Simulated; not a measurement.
Program: an electronic-structure code.

The input (input.yaml):

```yaml
crystal:
  periodic: [false, false, false]
  atoms:
    - { symbol: W, position_ang: [-0.268664, -0.076078, -0.195684] }
    - { symbol: H, position_ang: [1.188686, 0.180881, 2.053102] }
    - { symbol: F, position_ang: [1.599329, 0.187932, 0.421684] }
    - { symbol: F, position_ang: [-0.456912, 1.70235, 0.309406] }
    - { symbol: Cl, position_ang: [-2.537798, -0.137553, -0.688494] }
    - { symbol: O, position_ang: [-0.205952, -1.840192, 0.374702] }
    - { symbol: H, position_ang: [-0.063126, -2.190609, 1.277619] }
    - { symbol: Cl, position_ang: [0.407577, -0.124221, -2.3591] }
    - { symbol: Cl, position_ang: [0.17846, -0.069612, 2.899067] }
magnetization:
  spin_polarized: true
  initial_magnetization: 1
basis:
  gaussian: { orbitals: def2-SVP }
hamiltonian:
  xc: pbe
neb:
  order_check: false
  images: 8
  f_tol: 0.05
  max_iterations: 8
  climbing: false
  final_atoms:
    - { symbol: W, position_ang: [-0.268664, -0.076078, -0.195684] }
    - { symbol: H, position_ang: [1.188686, 0.180881, 2.053102] }
    - { symbol: F, position_ang: [1.599329, 0.187932, 0.421684] }
    - { symbol: F, position_ang: [-0.456912, 1.70235, 0.309406] }
    - { symbol: Cl, position_ang: [-2.537798, -0.137553, -0.688494] }
    - { symbol: O, position_ang: [-0.205952, -1.840192, 0.374702] }
    - { symbol: H, position_ang: [-0.063126, -2.190609, 1.277619] }
    - { symbol: Cl, position_ang: [0.407577, -0.124221, -2.3591] }
    - { symbol: Cl, position_ang: [0.17846, -0.069612, 2.899067] }
  initial_path: idpp
```

Command:

```bash
$ dft run input.yaml --threads 4 --pin off --max-ram 5120MiB --backend cpu --events-out ev --progress --plain --runs-dir out
```

Task: What does the program answer?

Result: The program refused the input.

```
Error: invalid value for `neb.final_atoms`: is identical to crystal.atoms — the two endpoints must differ for a path to exist
```

The PBE/def2-SVP path search behind this (9 atoms in its input) lasted 0.03 s of wall time on 4 threads of Arm Neoverse V1. The host was shared with other jobs. The program was a development build.
